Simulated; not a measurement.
Question: Spin polarisation of the 6d9 shell in neutral darmstadtium. Start: [Rn] 5f14 6d(up 4.5, down 4.5) 7s(up 0.5, down 0.5); electrons of 6d are moved from spin down to spin up, other shells keep equal spins. Calculated with a radial shooting solver on a logarithmic mesh with Libxc functionals: scalar-relativistic Kohn-Sham, BLYP, spin-polarised, spherical densities, point nucleus. Estimate the energy gained and the exchange splitting at a moment of 1 Bohr magnetons.

Answer: At moment 1 the spin-polarisation energy is -0.118 eV and the 6d exchange splitting 0.473 eV, that is 0.473 eV per Bohr magneton; E = -I m^2/4 would give I = 0.473 eV.

Cost: of two timed runs behind this, the shorter took 0.54 s of wall time and the longer 0.55 s, on one thread (processor not recorded).
